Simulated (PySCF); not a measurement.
C₃F₅, charge +1, singlet, geometry from GFN2-xTB (a state made from the parent by changing its charge); PBE0/STO-3G (PySCF).

Input for PySCF:
```python
from pyscf import gto, scf, dft

mol = gto.Mole()
mol.atom = '''
    F     2.27479348   -0.59279848    0.42279714
    C     1.22726971   -0.19312920   -0.16999650
    F     1.40767272    0.15677021   -1.38368016
    C    -0.02232710   -0.14359112    0.46533909
    F    -0.08268116   -0.53174308    1.72323226
    C    -1.21246828    0.28832084   -0.13849328
    F    -1.27655701    0.68646746   -1.34901993
    F    -2.31821091    0.31357021    0.48210449
'''
mol.basis = 'sto-3g'
mol.charge = 1
mol.verbose = 4
mol.build()

mf = dft.RKS(mol)
mf.xc = 'pbe0'
mf.kernel()
mf.analyze()
```

Q: Write the output that PySCF gives for this input, abridged.

A: 
```
PySCF version 2.14.0

[INPUT] verbose = 4
[INPUT] num. atoms = 8
[INPUT] num. electrons = 62
[INPUT] charge = 1
[INPUT] spin (= nelec alpha-beta = 2S) = 0
[INPUT] symmetry False subgroup None
[INPUT] Mole.unit = angstrom
[INPUT] Symbol           X                Y                Z      unit          X                Y                Z       unit  Magmom
[...]
nuclear repulsion = 396.64175603311
number of shells = 24
number of NR pGTOs = 120
number of NR cGTOs = 40
basis = sto-3g
ecp = {}

******** <class 'pyscf.dft.rks.RKS'> ********
method = RKS
initial guess = minao
damping factor = 0
level_shift factor = 0
DIIS = <class 'pyscf.scf.diis.CDIIS'>
diis_start_cycle = 1
diis_space = 8
diis_damp = 0
SCF conv_tol = 1e-09
SCF conv_tol_grad = None
SCF max_cycles = 50
direct_scf = True
direct_scf_tol = 1e-13
XC library pyscf.dft.libxc version 7.1.2
    S. Lehtola, C. Steigemann, M. J. T. Oliveira, and M. A. L. Marques,  SoftwareX 7, 1–5 (2018)
XC functionals = pbe0
    C. Adamo and V. Barone,  J. Chem. Phys. 110, 6158 (1999)
    M. Ernzerhof and G. E. Scuseria,  J. Chem. Phys. 110, 5029 (1999)
radial grids:
    Treutler-Ahlrichs [JCP 102, 346 (1995); DOI:10.1063/1.469408] (M4) radial grids

becke partition: Becke, JCP 88, 2547 (1988); DOI:10.1063/1.454033
pruning grids: <function nwchem_prune>
grids dens level: 3
symmetrized grids: False
atomic radii adjust function: <function treutler_atomic_radii_adjust>
small_rho_cutoff = 0
Set gradient conv threshold to 3.16228e-05
Initial guess from minao.
tot grids = 113664
init E= -606.057830255508
[...]
cycle= 1 E= -603.772861928292  delta_E= 2.28  |g|= 0.965  |ddm|= 4.24
[...]
cycle= 2 E= -603.424049834484  delta_E= 0.349  |g|= 1.59  |ddm|= 3.02
[...]
cycle= 3 E= -604.082571471271  delta_E= -0.659  |g|= 0.145  |ddm|=  1.8
[...]
cycle= 4 E= -604.087951007707  delta_E= -0.00538  |g|= 0.0563  |ddm|= 0.241
[...]
cycle= 5 E= -604.088849106013  delta_E= -0.000898  |g|= 0.0214  |ddm|= 0.0957
[...]
cycle= 6 E= -604.088998414786  delta_E= -0.000149  |g|= 0.0018  |ddm|= 0.0291
[...]
cycle= 7 E= -604.088999421204  delta_E= -1.01e-06  |g|= 0.000696  |ddm|= 0.00397
[...]
cycle= 8 E= -604.088999615701  delta_E= -1.94e-07  |g|= 5.86e-05  |ddm|= 0.00118
[...]
cycle= 9 E= -604.088999616786  delta_E= -1.09e-09  |g|= 2.38e-06  |ddm|= 8.26e-05
[...]
cycle= 10 E= -604.088999616787  delta_E= -1.36e-12  |g|= 8.33e-07  |ddm|= 4.5e-06
[...]
Extra cycle  E= -604.088999616785  delta_E= 1.82e-12  |g|= 1.27e-06  |ddm|= 4.29e-06
converged SCF energy = -604.088999616785
**** SCF Summaries ****
Total Energy =                        -604.088999616785486
Nuclear Repulsion Energy =             396.641756033110141
One-electron Energy =                -1613.637501709024946
Two-electron Energy =                  612.906746059129318
Two-electron Coulomb Energy =          680.618434468508553
DFT Exchange-Correlation Energy =      -67.711688409379178
HOMO-LUMO gap [eV] =                     4.283733737326076
**** MO energy ****
[...]
 ** Mulliken pop on meta-lowdin orthogonal AOs  **
 ** Mulliken pop  **
[...]
 ** Mulliken atomic charges  **
charge of    0F =      0.12254
charge of    1C =      0.25983
charge of    2F =      0.10548
charge of    3C =     -0.02026
charge of    4F =      0.04456
charge of    5C =      0.25983
charge of    6F =      0.10547
charge of    7F =      0.12254

WARN: System has nonzero charge 1; the dipole moment is origin-dependent.
Location of origin: [0. 0. 0.]

Dipole moment(X, Y, Z, Debye):  0.04146,  0.26645, -0.86349
```
